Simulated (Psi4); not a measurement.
CH₂F (SMILES [CH2]F), doublet, at a GFN2-xTB geometry.

Here is a job for Psi4.
```
memory 2 GB

molecule {
0 2
  C     0.00052334    0.46021569    0.46078947
  F    -0.00116407   -0.45465534   -0.50735425
  H    -0.95081668    0.65452567    0.91257266
  H     0.95815328    0.67607827    0.88887881
}

set basis 6-31g*
set reference uhf

energy('mp3')
print_variables()
```

Q: What does this run give for the nuclear repulsion energy, SCF-reference <S^2>, number of basis functions?

A: 
```json
{
  "nuclear_repulsion_energy": "32.3360 Eh",
  "SCF-reference <S^2>": "0.761",
  "number_of_basis_functions": "34"
}
```

The <S^2> belongs to the state on which the SCF converged, which isn't shown to be the lowest. The other two values follow from the geometry and the basis set alone.
